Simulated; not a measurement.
Species: No+. Configuration: [Rn] 5f14 7s1. Method: scalar-relativistic Kohn-Sham, LDA (Slater exchange, VWN5 correlation), spin-polarised, spherical densities, finite nucleus; open shells are filled with parallel spins first (spin-orbit coupling, left out, can overturn this in heavy ions); Fermi nuclear charge, rms radius 5.9 fm (estimated from 0.836 A^(1/3) + 0.57 fm); hard spherical wall at 12 bohr; computed with a radial shooting solver on a logarithmic mesh with Libxc functionals.

Radial electron density D(r) = 4 pi r^2 rho(r):

r (bohr)   D(r) (e/bohr)    spin D(r)
0.0006762          24.36     0.000572
0.0007935          29.55     0.000689
0.0009237          35.35     0.000817
0.001084           42.44     0.000970
0.001272           50.63      0.00114
0.001493           59.96      0.00133
0.001752           70.42      0.00153
0.002056           81.89      0.00173
0.002413           94.17      0.00192
0.002809           106.2      0.00208
0.003296           118.8      0.00221
0.003868           130.6      0.00225
0.004539           140.8      0.00220
0.005326           148.4      0.00201
0.00625            152.5      0.00168
0.007335           152.8      0.00121
0.008539           149.5     0.000681
0.01002            143.5     0.000127
0.01176            136.7    -0.000278
0.0138             132.4    -0.000357
0.01619            133.7    0.0000510
0.019              142.9     0.000994
0.0223             159.9      0.00230
0.02596            180.0      0.00349
0.03047            198.6      0.00408
0.03575            207.0      0.00349
0.04196            201.0      0.00183
0.04924            184.0     0.000128
0.05778            167.8  -0.00000772
0.06781            165.2      0.00226
0.07894            178.6      0.00531
0.09263            197.8      0.00599
0.1087             201.8      0.00171
0.1276             180.8     -0.00468
0.1497             148.8     -0.00613
0.1757             132.3    -0.000111
0.2062             140.6      0.00530
0.24               152.6      0.00189
0.2816             143.2     -0.00394
0.3305             109.0      0.00433
0.3879             73.73       0.0230
0.4552             57.09       0.0223
0.5341             55.61     -0.00816
0.6268             54.31      -0.0301
0.7297             46.92     -0.00807
0.8563             36.06       0.0386
1.005              26.66       0.0515
1.179              19.65       0.0147
1.384              13.99      -0.0181
1.624              9.160       0.0198
1.906              5.377        0.142
2.219              2.962        0.286
2.604              1.515        0.395
3.055             0.8025        0.409
3.586             0.4497        0.334
4.208             0.2446        0.216
4.938             0.1148        0.109
5.794            0.04265       0.0416
6.746            0.01269       0.0125
7.916           0.002540      0.00252
9.29           0.0003371     0.000336

D(r) has 5 maxima, at r = 0.00683, 0.0363, 0.104, 0.248, 0.560 bohr, and minima at 0.0146, 0.0641, 0.179, 0.501 bohr, inside which lie 1.81, 10.68, 30.26, 63.44 electrons.

Timing: the run behind this took 0.38 s of wall time on one thread (processor not recorded).
